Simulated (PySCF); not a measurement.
Constitutional and geometric isomers with formula C3H8Si. All species are isolated molecules in the gas phase. One relaxed conformer stands for each flexible species; it need not be the lowest. Strings in code marks are SMILES.

Level of theory: PBE0-D3(BJ)/def2-TZVP (PySCF 2.14.0). All candidates: neutral, multiplicity 1. 

The LUMO is -0.61 eV. The HOMO comes out as -6.21 eV and the HOMO–LUMO gap is 5.59 eV.

### Question
Name which member has these values.
A) `C/C=C/[SiH3]`
B) `CCC=[SiH2]` (C–C–C–Si torsion 118°)
C) `C/C=[SiH]\C`
D) `C=[SiH]CC` (C–Si–C–C torsion 1°)

### Answer
D, `C=[SiH]CC` (C–Si–C–C torsion 1°). The others give `C/C=[SiH]\C`: -0.48 eV, -5.81 eV, 5.33 eV; `CCC=[SiH2]` (C–C–C–Si torsion 118°): -1.05 eV, -6.19 eV, 5.13 eV; `C/C=C/[SiH3]`: -0.18 eV, -7.54 eV, 7.36 eV
